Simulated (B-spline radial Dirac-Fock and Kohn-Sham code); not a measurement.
## Auger decay of the N3 hole in Og

System: the Og atom in the configuration 1s2 2s2 2p6 3s2 3p6 3d10 4s2 4p6 4d10 4f14 5s2 5p6 5d10 5f14 6s2 6p6 6d10 7s2 7p6 (predicted ground configuration).

Input of the calculation (task.json; shells as n, l, electrons):

```json
{"items": [{
  "Z": 118,
  "q": 0,
  "cfg": [[1, 0, 2], [2, 0, 2], [2, 1, 6], [3, 0, 2], [3, 1, 6], [3, 2, 10], [4, 0, 2], [4, 1, 6], [4, 2, 10], [4, 3, 14], [5, 0, 2], [5, 1, 6], [5, 2, 10], [5, 3, 14], [6, 0, 2], [6, 1, 6], [6, 2, 10], [7, 0, 2], [7, 1, 6]],
  "A": 295,
  "rrms": 6.1352,
  "do": ["binding", "quiet", "decay"],
  "holes": ["K", "L1", "L2", "L3", "M1", "M2", "M3", "M4", "M5", "N1", "N2", "N3", "N4", "N5", "N6", "N7"]
}]}
```

Command: `python xray_run.py task.json out`

Method: one-electron (LDA, Dirac) transition rates at Dirac-Fock energies. Computed with a radial B-spline solver. Kinetic energies are configuration averages from the vacuum level; the two-hole energies are estimated from single-hole states.

```
transition  kinetic energy (eV)  width (meV)  share (%)
   N3-N6O1                41.31          740        6.1
   N3-N7O1                87.66          761        6.2
   N3-N5O4                113.3         1460       12.0
   N3-N5O5                157.4         1630       13.4
   N3-N7O2                215.7          287        2.4
   N3-N5P1                327.3          390        3.2
   N3-N5P2                379.6          419        3.4
   N3-N5O6                390.4          367        3.0
   N3-N5O7                400.7          429        3.5
   N3-N5P3                458.0          295        2.4
   N3-N6O3                482.3          612        5.0
   N3-N5P4                525.8          206        1.7
   N3-N7O3                528.7          733        6.0
   N3-N5P5                533.6          240        2.0
   N3-N7O6                995.6          187        1.5
   N3-N7O7               1006.3          207        1.7
```

Coster-Kronig rates are the weakest part of this model and often come out 1.5 to 2.5 times too large. The listed channels hold 73 % of the non-radiative rate. Summed by principal shells, of 12.2 eV in all: NNO 66.9 %, NNP 18.7 %, NOO 9.6 %, NOP 2.4 %, NNQ 2.1 %, NOQ 0.2 %.
